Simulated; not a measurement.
AlCOF3⁻, that is Al(CO)F3 with one electron more. Total charge -1; doublet. Geometry r2SCAN-D4/def2-SVP, that of the neutral singlet; atoms count from 1.

```xyz
6

Al   -0.656    0.086   -0.476
C     1.090   -0.143    0.788
O     1.993   -0.262    1.447
F    -0.137   -0.904   -1.702
F    -0.534    1.729   -0.673
F    -1.755   -0.506    0.615
```

The highest occupied level of the charge -1 doublet lies above zero (up to 2.07 eV). By energy differences its removal costs 0.44 eV (vertical, to the charge 0 singlet, at PBE0-D4/def2-TZVPD); a positive level beside a positive removal energy at the same level points to self-interaction error.

Estimate the Mulliken populations from the PBE0/def2-TZVPD orbitals of the program.


| atom | charge (e) | spin (α − β) |
| --- | --- | --- |
| Al1 | 0.31 | 0.22 |
| C2 | -0.04 | 0.68 |
| O3 | -0.31 | 0.24 |
| F4 | -0.30 | -0.06 |
| F5 | -0.31 | -0.06 |
| F6 | -0.35 | -0.02 |
Mulliken values and Mayer orders depend strongly on the basis. With diffuse functions, as here, like atoms can get unlike values, and bond orders can come out too low or too high.

Where does the spin sit?

Summed by element: Al 0.22, C 0.68, O 0.24, F -0.14, of 1 unpaired in all. Largest on single atoms: C2 0.68, O3 0.24, Al1 0.22.

And the Mayer bond orders between bonded heavy atoms (over 0.3)?

Al1–C2 1.14 (2.17 Å); Al1–F4 0.90 (1.66 Å); Al1–F5 0.90 (1.66 Å); Al1–F6 0.93 (1.66 Å); C2–O3 2.09 (1.12 Å).
